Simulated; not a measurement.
The gradient vanishes at this geometry of SH3.

```xyz
4

S     -0.3347     0.0000     0.0000
H     -0.3379     0.0000     1.5046
H     -0.3379     0.0000    -1.5046
H      1.0104     0.0000     0.0000
```
Charge 0, spin multiplicity 2.

Problem. Minimum or saddle, according to PBE/def2-TZVP, unrestricted as run?

Solution. First-order saddle, 517i cm⁻¹. Vibrational wavenumbers (cm⁻¹): 517i, 834, 854, 1214, 1781, 2674. The lowest imaginary mode moves mainly H2, H3. Stepping along it and relaxing lowers the energy by 4.38 kJ/mol: the bonds are kept, in a shape that is T-shaped and slightly pyramidal (that point against this one: sorted bond angles differing by up to 25°), and the point group is then Cs (minimum). At the final point <S²> = 0.76.
